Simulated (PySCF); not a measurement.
Correlation energy of Te⁺ (tellurium, charge +1)

[Kr] 4d10 5s2 5p2 5d1, one real determinant (an excited configuration). Computed with PySCF 2.14 in aug-cc-pwCVTZ-DK3, with the spin-free X2C one-electron Hamiltonian (Gaussian nucleus). Frozen: [Kr] 4d10; 5 electrons correlated.

```csv
level,correlation energy (mhartree)
CCSD,-80.18
(T),-14.03
CCSD(T),-94.21
```

Diagnostics: T1 = 0.027, D1 = 0.0776, largest double amplitude 0.403.

Problem. Is a single reference adequate?

Solution. Not fully. The real determinant used has ⟨L²⟩ near 8 against 12 for a pure F term, so it mixes terms. The outer electron is Rydberg-like, and this basis confines it to a smaller radius and binds it less than a complete one would. A double-excitation amplitude exceeds 0.15, a sign of near-degeneracy.

The reference is one real determinant that mixes LS terms of this configuration.
